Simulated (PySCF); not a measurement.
Compound: C5H12P2Se.
Atom-mapped SMILES: `[CH3:1][P:2]1[CH2:3][CH2:4][PH:5](=[Se:6])[CH2:7][CH2:8]1` (hydrogens: H9, H10, H11 on C1; H12, H13 on C3; H14, H15 on C4; H16 on P5; H17, H18 on C7; H19, H20 on C8)

The closed-shell ground state was solved at several levels (PySCF, density fitting, gas phase). Geometry: PBE0-D3(BJ)/def2-SVP, one conformer, isolated molecule. The calculation is non-relativistic and has no spin–orbit coupling, an omission that weighs most on selenium.

```
              level  basis functions  total energy (Eh)  HOMO (eV)  LUMO (eV)  gap (eV)  dipole (D)
CAM-B3LYP/def2-SVPD              285         -3281.4251      -7.27       0.78      8.05        5.77
     B97-2/pcSseg-1              234         -3282.3439      -5.79       0.24      6.03        5.39
```

Q: Estimate the row for PBE0/pcSseg-1, a basis of 234 functions; the other rows only guide the guess.

A: Total energy -3280.9575 Eh, HOMO -6.04 eV, LUMO 0.24 eV, gap 6.28 eV, dipole 5.40 D.

Q: Over all these levels, which gives the widest orbital gap and which the narrowest?

A: CAM-B3LYP/def2-SVPD (range-separated hybrid) has the widest, 8.05 eV, and B97-2/pcSseg-1 (global hybrid, 21 % exact exchange) the narrowest, 6.03 eV. Functional and basis both differ between the two, so the spread mixes both effects.

Q: How far do the dipole and the HOMO energy spread over the levels?

A: The dipole runs from 5.39 to 5.77 D (mean 5.52 D) and the HOMO from -7.27 to -5.79 eV.

Wall times with 20 atoms in the input: B97-2/pcSseg-1 NMR shielding, 52 s; PBE0/pcSseg-1 NMR shielding, 56 s; TDDFT CAM-B3LYP/def2-SVPD, 9.6 min. They ran on one thread of Arm Neoverse V2. Each time covers all that its run computed. The hosts were shared with other jobs.
